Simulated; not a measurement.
`C[Si@H](F)[C@@H](F)Cl` + `BC` → `BCC(F)Cl` + `C[SiH2]F`  (formal exchange of groups at a C–Si bond)

Computed with an electronic-structure code on PBE0-D4/def2-TZVP structures; ΔE is electronic, products minus reactants. CBS: MP2 limit from def2 TZ/QZ plus the TZ coupled-cluster correction, frozen cores. This one scheme is used for every species. Functionals use def2-TZVPP. B3LYP here is the variant with VWN-RPA as its local correlation; programs differ in this. Each species was taken in one conformer, which may not be the lowest.

`C[Si@H](F)[C@@H](F)Cl`:

Z-matrix (Å, degrees):
```
C
Si 1 1.844
H 1 1.092 2 110.8
H 1 1.093 2 109.8 3 -119.5
H 1 1.092 2 110.8 3 120.8
F 2 1.599 1 111.2 3 -63.0
C 2 1.905 1 110.7 3 179.0
H 2 1.483 1 113.2 3 58.4
F 7 1.374 2 108.9 1 -63.5
Cl 7 1.779 2 110.1 1 56.3
H 7 1.092 2 114.6 1 175.5
```

`BC`:

```xyz
7

B    -0.514    0.574   -0.423
C     0.384   -0.392    0.387
H    -1.698    0.400   -0.495
H    -0.038    1.478   -1.050
H    -0.114   -0.913    1.207
H     0.647   -1.174   -0.349
H     1.334    0.028    0.723
```

`BCC(F)Cl`:

```xyz
10

B    -0.304   -0.369    1.433
C     0.504   -0.227    0.110
C    -0.235    0.422   -1.024
F    -0.534    1.713   -0.696
Cl    0.725    0.444   -2.529
H    -1.493   -0.237    1.455
H     0.268   -0.672    2.437
H     0.767   -1.259   -0.175
H     1.469    0.269    0.261
H    -1.168   -0.084   -1.272
```

`C[SiH2]F`:

Z-matrix (Å, degrees):
```
C
Si 1 1.853
H 1 1.094 2 110.1
H 1 1.092 2 111.0 3 -119.6
H 1 1.092 2 111.1 3 119.7
F 2 1.604 1 109.4 3 179.8
H 2 1.485 1 111.5 3 61.3
H 2 1.485 1 111.5 3 -61.7
```

CCSD(T)/CBS gives +7.8 kJ/mol.

(1) Another level gave +8.1 kJ/mol. Which?
A. HF/def2-TZVPP
B. SCS-MP2/def2-TZVPP
C. PBE0/def2-TZVPP
D. B3LYP-D4/def2-TZVPP

Largest T1 diagnostic among the species: 0.011.

Answers

(1) C. PBE0 8.1, B3LYP-D4 13.5, SCS-MP2/def2-TZVPP 3.6, HF/def2-TZVPP -2.5 kJ/mol.

The D4 term adds +4.2 kJ/mol with B3LYP and +2.4 kJ/mol with PBE0; it sums over pairs of atoms, weighted by their polarisabilities, and B3LYP, whose exchange is more repulsive, gets the larger term. From PBE to PBE0 (25 % exact exchange), in def2-TZVPP and without D4, ΔE moves by −3.9 kJ/mol.

CCSD(T)/CBS has its own doubt, a few kJ/mol and more with outer-core shells, so smaller differences from it don't rank the levels.

Wall-clock times of runs on species here (7 to 11 atoms): PBE0-D4/def2-TZVPP single point (4 runs), 1.3 to 3.1 s each on 2 to 4 threads; B3LYP-D4/def2-TZVPP single point (4 runs), 2.4 to 4.6 s each on 2 to 4 threads; PBE0-D4/def2-TZVP relaxation (4 runs), 10 to 26 s each on 2 to 4 threads; PBE0-D4/def2-TZVP vibrational analysis (2 runs), 38 to 59 s each on 2 threads; CCSD(T)/def2-TZVPP single point (4 runs), 1.9 s to 3.3 min each on 2 to 4 threads, plus one NVIDIA H100 GPU for one of the runs. They ran on various AMD EPYC, Arm Neoverse and Intel Xeon processors (where recorded). Some hosts and some GPUs were shared, and the program was a development build.
